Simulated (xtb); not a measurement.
Input for xtb:
```
$ xtb mol.xyz --gfn 2 --opt vtight --json

# file mol.xyz
3

Se    -0.01676148    -0.02145019     0.92282962
Cl     1.00384371     1.21335503    -0.47054929
Cl    -1.04863885    -1.26825971    -0.46440224
```

Question: Predict the dipole moment from GFN2-xTB (xtb).

Answer: 0.03 D

Question: What is the computed total energy at the end of the optimisation (GFN2-xTB)?

Answer: -12.3221 Eh

Question: Give the HOMO-LUMO gap at the level GFN2-xTB.

Answer: 2.84 eV
